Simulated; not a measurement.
Input:

Input:
```yaml
crystal:
  periodic: [false, false, false]
  atoms:
    - {symbol: In, position_ang: [0.00000000, 0.00000000, 0.00000000]}
    - {symbol: F, position_ang: [0.00000000, 0.00000000, 1.85519857]}
    - {symbol: F, position_ang: [-0.00000000, -0.00000000, -1.85519857]}
basis:
  gaussian:
    orbitals: def2-TZVPP
hamiltonian:
  xc: pbe
total_charge: 1
magnetization: {spin_polarized: false}
correlation: {method: rpa, electrons: outside_noble_gas}
```

Q: Which total energy does the run end on?

A: -388.69006 Eh (RPA@PBE/def2-TZVPP). The basis has 112 functions.
